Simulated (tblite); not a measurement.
C2H4N, charge -1, singlet, geometry from GFN2-xTB; GFN1-xTB (tblite 0.6.0).

Input for tblite:
```
$ tblite run mol.xyz --method gfn1 --charge -1 --spin 0 --etemp 2000 --json tblite.json --no-restart

# file mol.xyz
7

C     -0.16079522    -0.43123962     0.82496890
N     -0.04690199     0.84606507     0.03823031
C     -0.06119334    -0.43157791    -0.65959021
H      0.89857707     1.26186457     0.00389369
H     -0.96343833    -0.59326471    -1.26661453
H      0.87775281    -0.71036885     1.24431280
H      0.84735364    -0.70378134    -1.24147629
```

Output, abridged:

```
xTB calculator
 | screened Coulomb repulsion
 | Coulomb electrostatics
 |  * isotropic Klopman-Ohno-Mataga-Nishimoto electrostatics
 |  * onsite third-order electrostatics
 | DFT-D3(BJ) dispersion correction

halogen bonding energy    0.0000000000000E+00 Eh
repulsion energy          8.7812797494856E-02 Eh
dispersion energy        -1.3343694755074E-03 Eh
number of electrons       1.8000000000000E+01 e
integral cutoff           1.9731147476801E+01 bohr

------------------------------------------------------------
  cycle        total energy    energy error   density error
------------------------------------------------------------
      1     -9.594772913999  -9.6812513E+00   6.3303673E-01
      2     -9.654895030900  -6.0122117E-02   3.5200707E-01
      3     -9.655987212057  -1.0921812E-03   9.6327098E-02
      4     -9.656055303167  -6.8091110E-05   7.6362737E-03
      5     -9.656087397286  -3.2094119E-05   1.0488092E-03
      6     -9.656087722476  -3.2519011E-07   3.8124075E-04
      7     -9.656087768778  -4.6302041E-08   3.1243770E-05
      8     -9.656087769387  -6.0928507E-10   6.6701527E-06
------------------------------------------------------------

electronic energy        -9.7425661974068E+00 Eh
total energy             -9.6560877693875E+00 Eh

Post processing:
 | Mayer-Wiberg bond orders

[Info] JSON dump of results written to 'tblite.json'
```
